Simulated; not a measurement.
Results of a calculation; reference values are marked as such.
Q: Fm4+, 96 electrons, occupied as [Rn] 5f10 (the NIST ground configuration). Code: a radial shooting solver on a logarithmic mesh with Libxc functionals. Model: scalar-relativistic Kohn-Sham, exchange-only r2SCAN, spin-polarised, spherical densities, finite nucleus; open shells are filled with parallel spins first (spin-orbit coupling, left out, can overturn this in heavy ions); meta-GGA in the generalised Kohn-Sham scheme; Fermi nuclear charge, rms radius 5.89 fm (estimated from 0.836 A^(1/3) + 0.57 fm). Some entries of the table are withheld. Estimate them.

| orbital | occ. | eigenvalue (Ry) | <1/r> (bohr^-1) |
|---|---|---|---|
| 1s down | 1 | -10492.69 | 143.7 |
| 1s up | 1 | -10492.69 | 143.7 |
| 2s up | 1 | -2033.368 | 33.97 |
| 2s down | 1 | -2033.368 | 33.97 |
| 2p up | 3 | -1634.937 | 26.92 |
| 2p down | 3 | -1634.936 | 26.92 |
| 3s up | 1 | -530.6051 | 12.41 |
| 3s down | 1 | -530.5373 | 12.42 |
| 3p up | 3 | -421.7675 | 10.46 |
| 3p down | 3 | -421.6948 | 10.46 |
| 3d up | 5 | -338.9838 | 9.590 |
| 3d down | 5 | -338.9280 | 9.591 |
| 4s up | 1 | -144.7454 | 5.437 |
| 4s down | 1 | -144.7140 | 5.435 |
| 4p up | 3 | -109.2040 | 4.675 |
| 4p down | 3 | -109.1849 | 4.674 |
| 4d up | 5 | -77.48545 | 4.212 |
| 4d down | 5 | -77.46018 | 4.212 |
| 4f up | 7 | -45.47190 | 3.868 |
| 4f down | 7 | -45.41548 | 3.868 |
| 5s up | 1 | -36.08155 | 2.496 |
| 5s down | 1 | -35.88836 | 2.505 |
| 5p up | 3 | -24.78256 | 2.127 |
| 5p down | 3 | -24.51953 | 2.135 |
| 5d up | 5 | -13.87591 | 1.796 |
| 5d down | 5 | -13.56958 | 1.802 |
| 6s up | 1 | -7.83527 | 1.089 |
| 6s down | 1 | -7.61099 | 1.074 |
| 6p up | 3 | -5.00143 | 0.8656 |
| 6p down | 3 | -4.85805 | 0.8504 |
| 5f up | 7 | (1) | 1.292 |
| 5f down | 3 | (2) | 1.278 |
| 6d up | 0 | -2.49315 | 0.6086 |
| 6d down | 0 | -2.41824 | 0.5968 |
| 7s up | 0 | -2.36854 | 0.4646 |
| 7s down | 0 | -2.31474 | 0.4601 |

A: 
(1) 5f up eigenvalue (Ry): -3.80870
(2) 5f down eigenvalue (Ry): -3.52080

Cost: the calculation behind this took 0.32 s of wall time on one thread (processor not recorded).
